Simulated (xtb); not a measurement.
F2La, charge -1, singlet, geometry from GFN2-xTB of the parent state (such geometries of metal compounds can be far from the true shape) (the multiplicity is a formal guess); GFN2-xTB (xtb).

Input for xtb:
```
$ xtb mol.xyz --gfn 2 --chrg -1 --uhf 0 --json

# file mol.xyz
3

La     0.35119851     0.23883053     0.07480380
F     -1.58633943     0.28362235    -1.33070388
F     -0.63791783    -1.79621569     0.85694648
```

It wrote (shortened):

```
   ID    Z sym.   atoms
    1   57 La     1
    2    9 F      2, 3

           -------------------------------------------------
          |                Calculation Setup                |
           -------------------------------------------------

           -------------------------------------------------
          |                 G F N 2 - x T B                 |
           -------------------------------------------------

          ...................................................
          :                      SETUP                      :
          :.................................................:
          :  # basis functions                  18          :
          :  # atomic orbitals                  17          :
          :  # shells                            7          :
          :  # electrons                        18          :
          :  max. iterations                   250          :
          :  Hamiltonian                  GFN2-xTB          :
          :  restarted?                      false          :
          :  GBSA solvation                  false          :
          :  PC potential                    false          :
          :  electronic temp.          300.0000000     K    :
          :  accuracy                    1.0000000          :
          :  -> integral cutoff          0.2500000E+02      :
          :  -> integral neglect         0.1000000E-07      :
          :  -> SCF convergence          0.1000000E-05 Eh   :
          :  -> wf. convergence          0.1000000E-03 e    :
          :  Broyden damping             0.4000000          :
          :  net charge                         -1          :
          :  unpaired electrons                  0          :
          ...................................................

 iter      E             dE          RMSdq      gap      omega  full diag
   1     10.9992006  0.109992E+02  0.690E+01    0.77       0.0  T
   2    -10.2982605 -0.212975E+02  0.262E+01    0.16       1.0  T
   3    -10.4595153 -0.161255E+00  0.191E+01    0.10       1.0  T
   4    -10.5682253 -0.108710E+00  0.163E+01    0.08       1.0  T
   5    -10.4901608  0.780646E-01  0.165E+01    0.15       1.0  T
   6     14.4877073  0.249779E+02  0.692E+01    1.26       1.0  T
   7    -10.9628920 -0.254506E+02  0.129E+01    0.09       1.0  T
   8    -10.8585227  0.104369E+00  0.105E+01    0.10       1.0  T
   9    -10.8068517  0.516711E-01  0.129E+01    0.09       1.0  T
  10    -10.5712231  0.235629E+00  0.155E+01    0.13       1.0  T
  11    -10.6685833 -0.973601E-01  0.130E+01    0.11       1.0  T
  12    -10.6734491 -0.486580E-02  0.128E+01    0.11       1.0  T
  13    -10.6932397 -0.197906E-01  0.124E+01    0.11       1.0  T
  14    -10.6951500 -0.191027E-02  0.124E+01    0.11       1.0  T
  15    -10.7876892 -0.925392E-01  0.102E+01    0.11       1.0  T
  16    -10.9039433 -0.116254E+00  0.761E+00    0.11       1.0  T
  17    -10.9275571 -0.236138E-01  0.663E+00    0.11       1.0  T
  18    -10.8488470  0.787101E-01  0.980E+00    0.19       1.0  T
  19    -10.8714219 -0.225749E-01  0.934E+00    0.19       1.0  T
  20    -11.0036474 -0.132226E+00  0.552E+00    0.14       1.0  T
  21    -11.0036362  0.111806E-04  0.594E+00    0.14       1.0  T
  22    -11.0026279  0.100833E-02  0.608E+00    0.14       1.0  T
  23    -11.0018032  0.824687E-03  0.610E+00    0.15       1.0  T
  24    -10.9090187  0.927845E-01  0.824E+00    0.19       1.0  T
  25    -10.9230614 -0.140427E-01  0.790E+00    0.19       1.0  T
  26    -10.9636670 -0.406055E-01  0.661E+00    0.17       1.0  T
  27    -10.9517389  0.119281E-01  0.658E+00    0.16       1.0  T
  28    -10.9496108  0.212810E-02  0.558E+00    0.15       1.0  T
  29    -10.9998514 -0.502406E-01  0.232E+00    0.13       1.0  T
  30    -10.9799706  0.198808E-01  0.336E+00    0.14       1.0  T
  31    -11.0017659 -0.217953E-01  0.149E+00    0.13       1.0  T
  32    -11.0010774  0.688457E-03  0.136E+00    0.13       1.0  T
  33    -11.0041327 -0.305529E-02  0.554E-01    0.12       1.0  T
  34    -11.0040734  0.592624E-04  0.436E-01    0.13       1.0  T
  35    -11.0044222 -0.348736E-03  0.140E-01    0.12       1.0  T
  36    -11.0044081  0.140116E-04  0.123E-01    0.12       1.0  T
  37    -11.0044350 -0.268163E-04  0.332E-02    0.12       1.7  T
  38    -11.0044347  0.284010E-06  0.212E-02    0.12       2.7  T
  39    -11.0044353 -0.639482E-06  0.308E-03    0.12      18.7  T
  40    -11.0044354 -0.411394E-07  0.540E-04    0.12     106.9  T
  41    -11.0044354 -0.527578E-10  0.390E-04    0.12     147.9  T

   *** convergence criteria satisfied after 41 iterations ***

         :::::::::::::::::::::::::::::::::::::::::::::::::::::
         ::                     SUMMARY                     ::
         :::::::::::::::::::::::::::::::::::::::::::::::::::::
         :: total energy             -11.004024502309 Eh    ::
         :: gradient norm              0.038429601624 Eh/a0 ::
         :: HOMO-LUMO gap              0.123169250464 eV    ::
         ::.................................................::
         :: SCC energy               -11.004435328043 Eh    ::
         :: -> isotropic ES            0.132494662624 Eh    ::
         :: -> anisotropic ES          0.012568752191 Eh    ::
         :: -> anisotropic XC         -0.028170242664 Eh    ::
         :: -> dispersion             -0.001314525565 Eh    ::
         :: repulsion energy           0.000410825734 Eh    ::
         :: add. restraining           0.000000000000 Eh    ::
         :: total charge              -1.000000000000 e     ::
         :::::::::::::::::::::::::::::::::::::::::::::::::::::

           -------------------------------------------------
          |                Property Printout                |
           -------------------------------------------------

    * Orbital Energies and Occupations

         #    Occupation            Energy/Eh            Energy/eV
      -------------------------------------------------------------
         1        2.0000           -0.5915584             -16.0971
         2        2.0000           -0.5680438             -15.4573
         3        2.0000           -0.2748312              -7.4785
         4        2.0000           -0.2476814              -6.7398
         5        2.0000           -0.2444516              -6.6519
         6        2.0000           -0.2430840              -6.6147
         7        2.0000           -0.2407143              -6.5502
         8        2.0000           -0.2382407              -6.4829
         9        1.8269           -0.1650372              -4.4909 (HOMO)
        10        0.1652           -0.1605108              -4.3677 (LUMO)
        11        0.0043           -0.1569594              -4.2711
        12        0.0035           -0.1567659              -4.2658
        13        0.0001           -0.1534599              -4.1759
        14                         -0.1313788              -3.5750
        15                          0.2362683               6.4292
        16                          0.3756844              10.2229
        17                          0.5101665              13.8823
      -------------------------------------------------------------
                  HL-Gap            0.0045264 Eh            0.1232 eV
             Fermi-level           -0.1627982 Eh           -4.4300 eV

     #   Z          covCN         q      C6AA      α(0)
     1  57 La       1.215    -0.278  2012.286   170.801
     2   9 F        0.607    -0.361    13.082     4.267
     3   9 F        0.607    -0.361    13.082     4.267

 Mol. C6AA /au·bohr⁶  :       2540.917643
 Mol. C8AA /au·bohr⁸  :     560755.480727
 Mol. α(0) /au        :        179.334183

Wiberg/Mayer (AO) data.
largest (>0.10) Wiberg bond orders for each atom

 ---------------------------------------------------------------------------
     #   Z sym  total        # sym  WBO       # sym  WBO       # sym  WBO
 ---------------------------------------------------------------------------
     1  57 La   1.933 --     2 F    0.967     3 F    0.967
     2   9 F    1.061 --     1 La   0.967
     3   9 F    1.061 --     1 La   0.967
 ---------------------------------------------------------------------------

Topologies differ in total number of bonds
Writing topology from bond orders to xtbtopo.mol

molecular dipole:
                 x           y           z       tot (Debye)
 q only:        1.333       0.906       0.284
   full:        2.539       1.727       0.541       7.926
molecular quadrupole (traceless):
                xx          xy          yy          xz          yz          zz
 q only:       -0.114      -1.471      -0.756      -3.064       3.679       0.870
  q+dip:        0.794      -0.364      -0.908      -2.984       4.325       0.114
   full:       -0.202      -3.006      -1.573      -6.346       7.650       1.775

           -------------------------------------------------
          | TOTAL ENERGY              -11.004024502309 Eh   |
          | GRADIENT NORM               0.038429601624 Eh/α |
          | HOMO-LUMO GAP               0.123169250464 eV   |
           -------------------------------------------------

normal termination of xtb
```
